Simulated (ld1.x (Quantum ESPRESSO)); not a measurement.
**Pseudopotential generation for hafnium: PAW, PBEsol, scalar-relativistic.**

ld1.x (Quantum ESPRESSO) 7.5 was run on this input:

```
&input
   title='Hf', zed=72., rel=1, dft='PBESOL', iswitch=3,
   config='[Xe] 4f14 5d2 6s2 6p0',
   nld=3, rlderiv=5.20, eminld=-2.0, emaxld=5.0, deld=0.02
 /
 &inputp
   pseudotype=3, lpaw=.true., tm=.true., lloc=-1, rcloc=1.85,
   nlcc=.true., new_core_ps=.true.,
   which_augfun='BESSEL', rmatch_augfun=1.45,
   file_pseudopw='Hf.UPF', file_wfcaegen='ae.wfc', file_wfcncgen='nc.wfc', file_beta='beta', file_chi='chi', file_wfcusgen='us.wfc'
 /
6
6S  1  0   2.00   0.00  2.40  3.30  0.0
6S  1  0   0.00   0.90  2.40  3.30  0.0
6P  2  1   0.00   0.00  3.95  4.80  0.0
6P  2  1   0.00   1.80  3.95  4.80  0.0
5D  3  2   2.00   0.00  1.65  2.10  0.0
5D  3  2   0.00   1.20  1.65  2.10  0.0
 &test
   configts(1)='5d2 6s2 6p0'
 /
```

Command:

```bash
ld1.x < Hf.in > Hf.out
```

The program printed (shortened: banner, matrices, multipoles, cross overlaps and the repeated all-electron block are left out):

```
[... start of the log left out ...]
     s(4D/4D) =  1.000000  <r> =   0.5353  <r2> =    0.3325  r(max) =   0.4716
     s(4F/4F) =  1.000000  <r> =   0.6774  <r2> =    0.5955  r(max) =   0.4542
     s(5D/5D) =  1.000000  <r> =   2.5039  <r2> =    7.8670  r(max) =   1.6876
     s(6S/6S) =  1.000000  <r> =   3.4362  <r2> =   13.4643  r(max) =   2.8888
     s(6P/6P) =  1.000000  <r> =   5.0709  <r2> =   30.0624  r(max) =   4.0484

     ------------------------ End of All-electron run ------------------------

     --------------------- Generating PAW atomic setup --------------------

      Generating local potential from pseudized AE potential:
      Matching radius rcloc =   1.8500

      Local pseudo, rcloc= 1.865 Estimated cut-off energy=     7.21 Ry

      Computing core charge for nlcc:

       r > 1.96 : true rho core
      Core charge pseudized with two Bessel functions
      Integrated core pseudo-charge :  11.91
      Wfc-us  6S rcutus= 3.315  Estimated cut-off energy=     4.24 Ry
      Wfc-us  6S rcutus= 3.315  Estimated cut-off energy=     7.57 Ry
      Wfc-us  6P rcutus= 4.823  Estimated cut-off energy=     3.33 Ry
      Wfc-us  6P rcutus= 4.823  Estimated cut-off energy=     3.90 Ry
      Wfc-us  5D rcutus= 2.113  Estimated cut-off energy=    25.28 Ry
      Wfc-us  5D rcutus= 2.113  Estimated cut-off energy=    31.81 Ry

     Required augmentation: BESSEL   radius:    1.450000
     Suggested rho cutoff for augmentation:  47.06 Ry

 %%%%%%%%%%%%%%%%%%%%%%%%%%%%%%%%%%%%%%%%%%%%%%%%%%%%%%%%%%%%%%%%%%%%%%%%%%%%%%
     Error in routine new_paw_hamiltonian (1):
     negative rho
 %%%%%%%%%%%%%%%%%%%%%%%%%%%%%%%%%%%%%%%%%%%%%%%%%%%%%%%%%%%%%%%%%%%%%%%%%%%%%%

     stopping ...
```

The run stopped because the spherical valence density built from the smooth waves and the augmentation charge turned negative at some radius.

The run took about 0.16 s on one core of a shared server CPU.
